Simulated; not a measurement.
C2H10AlN⁺, that is Al(NHMe2)H3 with one electron fewer. Total charge 1; doublet. Geometry r2SCAN-D4/def2-SVP, that of the neutral singlet; atoms count from 1.

```xyz
14

Al    1.2144   -1.1294    0.7777
N    -0.4279   -0.0988    0.0709
C    -0.4912   -0.1233   -1.4016
C    -0.4698    1.2742    0.6060
H    -1.2371   -0.6107    0.4363
H    -0.4972   -1.1656   -1.7491
H     0.4084    0.3690   -1.7999
H    -1.3861    0.4011   -1.7787
H    -1.3703    1.8151    0.2676
H    -0.4487    1.2384    1.7041
H     0.4249    1.8127    0.2603
H     0.9647   -2.5577    0.0818
H     0.9379   -1.0236    2.3587
H     2.3780   -0.2015    0.1660
```

Q: Estimate the Mulliken populations from the PBE0/def2-TZVP orbitals of the program.

A: 
```
atom  charge (e)  spin (α − β)
 Al1        0.33          0.19
  N2       -0.20          0.00
  C3       -0.34          0.00
  C4       -0.35          0.00
  H5        0.27          0.00
  H6        0.17          0.00
  H7        0.19          0.00
  H8        0.19          0.00
  H9        0.19          0.00
 H10        0.18          0.00
 H11        0.18          0.00
 H12        0.16          0.47
 H13        0.03          0.19
 H14        0.01          0.14
```
Mulliken values and Mayer orders depend strongly on the basis.

Q: Where does the spin sit?

A: Summed by element: Al 0.19, N 0.00, C 0.01, H 0.80, of 1 unpaired in all. Largest on single atoms: H12 0.47, Al1 0.19, H13 0.19.

Q: And the Mayer bond orders between bonded heavy atoms (over 0.3)?

A: Al1–N2 0.65 (2.06 Å); N2–C3 0.94 (1.47 Å); N2–C4 0.94 (1.47 Å).
